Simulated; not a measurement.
`[CH3][Ge]([F])([F])[C]#N` + HCl → `N#[C][Ge]([F])([F])[Cl]` + CH₄ at 600 K and 1 bar (ligand exchange at a Ge–C bond).

Computed with an electronic-structure code on PBE0-D4/def2-TZVP structures; ΔE is electronic, products minus reactants. CCSD(T)/CBS adds triple-zeta CCSD(T) − MP2 to the extrapolated MP2 energy (def2 sets, frozen cores). This one scheme is used for every species. For Ge outer-core shells are correlated without core-valence functions, which leaves a few kJ/mol of doubt a bond. Scalar relativity is left out up to krypton.

```csv
species,CCSD(T)/CBS energy (Eh),H − E (kJ/mol),S (J/(mol·K))
`[CH3][Ge]([F])([F])[C]#N`,-2408.38760,195.2,465.6
HCl,-460.38127,35.4,207.2
`N#[C][Ge]([F])([F])[Cl]`,-2828.32527,93.7,440.1
CH₄,-40.46206,140.4,215.7
```

H − E and S are ideal-gas, rigid-rotor, harmonic terms from PBE0-D4/def2-TZVP. 1 Eh = 2625.50 kJ/mol, R = 8.31446 J/(mol·K).

Problem. By hand: ΔE, ΔH, ΔS and ΔG.

Solution. ΔE = (-2828.32527) + (-40.46206) − (-2408.38760) − (-460.38127) = -0.01846 Eh = -48.5 kJ/mol. Δ(H − E) = 93.7 + 140.4 − 195.2 − 35.4 = 3.5, so ΔH = -45.0 kJ/mol. ΔS = 440.1 + 215.7 − 465.6 − 207.2 = -17.0 J/(mol·K). ΔG = -45.0 − 600 × (-17.0)/1000 = -34.8 kJ/mol.

Problem. By hand: the equilibrium constant, and the temperature at which ΔG would vanish if ΔH and ΔS stayed fixed.

Solution. log₁₀ K = −ΔG/(RT ln 10) = 3.0. ΔG = 0 at ΔH/ΔS = 2647 K, far beyond where these terms or the molecules hold.

ΔH outweighs TΔS. A doubt of 5 kJ/mol in ΔE shifts log₁₀ K by 0.4 here. These are equilibria of isolated gas molecules and say nothing of rates. Largest T1 diagnostic: 0.013 (customary marks: 0.02 for closed shells, 0.045 for open ones).

Wall-clock times of runs on species here (2 to 9 atoms): PBE0-D4/def2-TZVP relaxation (4 runs), 0.65 to 25 s each; PBE0-D4/def2-TZVP vibrational analysis (4 runs), 1.5 s to 3.1 min each. They ran on 2 to 4 threads of Arm Neoverse V1 or Intel Xeon 6975P-C (where recorded). Some hosts were shared with other jobs. The program was a development build.
